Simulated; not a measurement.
Au(NCMe)(OH) (C₂H₄AuNO), 9 atoms. Hardware: 2 threads of Arm Neoverse V1 on a shared host.

In the def2 sets Au takes a core potential; there is no spin–orbit coupling.

Task: How many basis functions does each of these runs have, and roughly what does it cost? B3LYP-D4/def2-TZVP, charge 0 singlet, energy, from earlier orbitals; PBE-D4/def2-SVP, charge 0 singlet, energy, from earlier orbitals; CAM-B3LYP-D4/def2-TZVP, charge 0 singlet, energy, from earlier orbitals; PBE0-D4/def2-TZVPD, charge 0 singlet, energy, from earlier orbitals; PBE-D4/def2-TZVP, charge 1 doublet at the geometry of the charge 0 singlet, energy, from earlier orbitals; PBE0-D4/def2-TZVP, charge 0 singlet, energy and forces, from earlier orbitals; r2SCAN-D4/def2-TZVP, charge 0 triplet at the geometry of the charge 0 singlet, energy, from earlier orbitals; r2SCAN0-D4/def2-TZVP, charge 0 singlet, energy, from earlier orbitals; ωB97M-V/def2-TZVP, charge 0 singlet, energy, from earlier orbitals; PBE0-D4/def2-TZVP, charge 1 doublet, energy, from earlier orbitals; PBE0-D4/def2-TZVP, charge 1 doublet at the geometry of the charge 0 singlet, energy, from earlier orbitals; ωB97X-V/def2-TZVP, charge 0 singlet, energy, from earlier orbitals.

Result: Other jobs shared the machine, so times can vary by a factor of up to 3. A dash marks memory too small to be measured apart from the calling script's.

| run | functions | fitting or Cholesky vectors | wall time | peak host memory (GiB) |
| --- | --- | --- | --- | --- |
| PBE-D4/def2-SVP, charge 0 singlet, energy, from earlier orbitals | 108 | 1183 | 1.6 s | – |
| B3LYP-D4/def2-TZVP, charge 0 singlet, energy, from earlier orbitals | 188 | 1232 | 4 s | – |
| CAM-B3LYP-D4/def2-TZVP, charge 0 singlet, energy, from earlier orbitals | 188 | 1221 | 4.1 s | – |
| PBE0-D4/def2-TZVPD, charge 0 singlet, energy, from earlier orbitals | 230 | 1326 | 5.5 s | – |
| PBE-D4/def2-TZVP, charge 1 doublet at the geometry of the charge 0 singlet, energy, from earlier orbitals | 188 | 1200 | 5.5 s | – |
| PBE0-D4/def2-TZVP, charge 0 singlet, energy and forces, from earlier orbitals | 188 | 1253 | 5.5 s | – |
| r2SCAN0-D4/def2-TZVP, charge 0 singlet, energy, from earlier orbitals | 188 | 1253 | 6.5 s | – |
| PBE0-D4/def2-TZVP, charge 1 doublet at the geometry of the charge 0 singlet, energy, from earlier orbitals | 188 | 1253 | 8 s | – |
| PBE0-D4/def2-TZVP, charge 1 doublet, energy, from earlier orbitals | 188 | 1253 | 8.5 s | – |
| ωB97X-V/def2-TZVP, charge 0 singlet, energy, from earlier orbitals | 188 | 1203 | 12 s | – |
| ωB97M-V/def2-TZVP, charge 0 singlet, energy, from earlier orbitals | 188 | 1203 | 13 s | – |
| r2SCAN-D4/def2-TZVP, charge 0 triplet at the geometry of the charge 0 singlet, energy, from earlier orbitals | 188 | 1200 | 34 s | – |
